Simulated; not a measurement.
At XVII, 69 electrons, occupied as [Xe] 4f14 5d1 (the NIST ground configuration).

All-electron calculation, scalar-relativistic Kohn-Sham, LB94 model potential, spin-polarised, spherical densities, finite nucleus; open shells are filled with parallel spins first (spin-orbit coupling, left out, can overturn this in heavy ions); Fermi nuclear charge, rms radius 5.5391 fm. Program: a radial shooting solver on a logarithmic mesh with Libxc functionals.

Energy parts (hartree):
part                   energy
kinetic            26074.9085
electron-nucleus  -56298.1414
Hartree             7845.0311
(The LB94 potential has no energy functional, so no total or exchange-correlation energy is given.)

Orbitals (lengths in bohr, moments of r in powers of bohr):
\begin{tabular}{lrrrr}
orbital & occ. & eigenvalue (hartree) & <r> & <1/r> \\ \hline
1s up & 1 & -3546.441 & 0.01527 & 107.3 \\
1s down & 1 & -3546.441 & 0.01527 & 107.3 \\
2s up & 1 & -654.0342 & 0.06421 & 25.24 \\
2s down & 1 & -654.0318 & 0.06421 & 25.24 \\
2p up & 3 & -558.5887 & 0.05871 & 21.90 \\
2p down & 3 & -558.5870 & 0.05871 & 21.90 \\
3s up & 1 & -169.1793 & 0.1656 & 9.345 \\
3s down & 1 & -169.1767 & 0.1656 & 9.345 \\
3p up & 3 & -142.0825 & 0.1681 & 8.389 \\
3p down & 3 & -142.0797 & 0.1681 & 8.389 \\
3d up & 5 & -115.6431 & 0.1524 & 7.855 \\
3d down & 5 & -115.6380 & 0.1524 & 7.855 \\
4s up & 1 & -49.10193 & 0.3628 & 4.041 \\
4s down & 1 & -49.09496 & 0.3629 & 4.041 \\
4p up & 3 & -40.23680 & 0.3875 & 3.617 \\
4p down & 3 & -40.23177 & 0.3875 & 3.616 \\
4d up & 5 & -30.33101 & 0.4040 & 3.271 \\
4d down & 5 & -30.32787 & 0.4041 & 3.270 \\
4f up & 7 & -19.48094 & 0.4096 & 2.925 \\
4f down & 7 & -19.47987 & 0.4097 & 2.924 \\
5s up & 1 & -18.47801 & 0.7526 & 1.842 \\
5s down & 1 & -18.48486 & 0.7521 & 1.843 \\
5p up & 3 & -15.65256 & 0.8290 & 1.633 \\
5p down & 3 & -15.65403 & 0.8282 & 1.636 \\
5d up & 1 & -12.34423 & 0.9360 & 1.412 \\
5d down & 0 & -12.33973 & 0.9350 & 1.414 \\
\end{tabular}

The highest occupied level is 5d up at -335.90 eV. Spin moment in Bohr magnetons: 1. Summed over all electrons, <r^2> = 13.38 bohr^2, which gives a Langevin (diamagnetic) susceptibility term of -10.6 x 10^-6 cm^3/mol.

Timing: the calculation behind this took 0.25 s on one thread (processor not recorded).
